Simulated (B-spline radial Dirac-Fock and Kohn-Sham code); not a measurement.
# Subshell photoionisation cross sections of Es⁴⁺ against photon energy

System: the Es⁴⁺ ion in the configuration [Rn] 5f9.

Model: the independent-particle Dirac-Slater model, thresholds from Dirac-Fock. Program: an atomic code on a B-spline grid. Values are in kb per electron; a dash marks an energy below the computed threshold.

```
hν (eV)   3d3/2     4f5/2    5p3/2    5d3/2    6p1/2
    109       –         –        –        –      226
    159       –         –        –        –     73.5
    293       –         –        –     33.1     13.1
    334       –         –     64.0     24.7     9.54
    370       –         –     55.3     22.8     7.52
    578       –         –     33.6     23.1     3.19
   1030       –       166     16.6     16.5     1.50
   1290       –       103     12.1     12.8     1.16
   1570       –      63.3     8.97     9.76    0.934
   1640       –      56.5     8.38     9.15    0.889
   1700       –      51.3     7.91     8.67    0.853
   4370       –      2.80     1.58     1.47    0.245
   6780    12.5     0.586    0.678    0.519    0.123
   6870    12.1     0.558    0.660    0.502    0.121
   6880    12.0     0.555    0.659    0.500    0.120
   7810    8.34     0.346    0.508    0.361   0.0970
  32000  0.0857   0.00105   0.0183  0.00521  0.00566
  42600  0.0311  0.000296  0.00850  0.00197  0.00289
  44000  0.0277  0.000257  0.00778  0.00176  0.00268
```

At 44000 eV the multipoles beyond E1 give 26.9 % of 3d3/2, 43.2 % of 4f5/2, 12.0 % of 5p3/2, 25.7 % of 5d3/2, 7.8 % of 6p1/2.

Run: 5.1 s of CPU time on 1 thread of AMD EPYC 7R43 64-Core Processor (shared host), peak memory 0.46 GiB.
